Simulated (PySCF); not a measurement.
Predicted microwave data (B3LYP/def2-SVPD in PySCF (dipole) on a GFN2-xTB geometry, gas phase) for one isomer of C3HF3N2S:

```
Rotational constants : A = 3371, B = 912.6, C = 820.7 MHz
Dipole components    : |μa| = 1.95 D, |μb| = 3.33 D, |μc| = 0.00 D
Inertial defect      : -87.90 u·Å²
κ                    : -0.93
```

**Question.** Which candidate fits, each taken in the one conformer that was computed?
A. `FC(F)(F)c1csnn1`
B. `[F:1][c:2]1[n:3][s:4][c:5]([CH:6]([F:7])[F:8])[n:9]1` with S4–C5–C6–F7 -59°

**Answer.** A. It is FC(F)(F)c1csnn1, a near-prolate asymmetric top, point group Cs. The candidates at the same level (rigid rotor, commonest isotopes):

```tsv
SMILES	A (MHz)	B (MHz)	C (MHz)	μa (D)	μb (D)	μc (D)	Δ (u·Å²)	point group	rotor
FC(F)(F)c1csnn1	3371	912.6	820.7	1.95	3.33	0.00	-87.90	Cs	near-prolate asymmetric top
Fc1nsc(C(F)F)n1	3025	898.5	788.9	0.99	0.04	0.00	-88.91	Cs	near-prolate asymmetric top
```

`Fc1nsc(C(F)F)n1` has A 10 % too low. In the right answer the mirror of this Cs structure is the ab plane, so μc vanishes by symmetry. No structure here is proved a minimum.

Of two timed runs behind this (TDDFT B3LYP/def2-SVPD; inputs of 10 atoms), the shorter took 31 s of wall time and the longer 96 s, on one thread (processor not recorded).
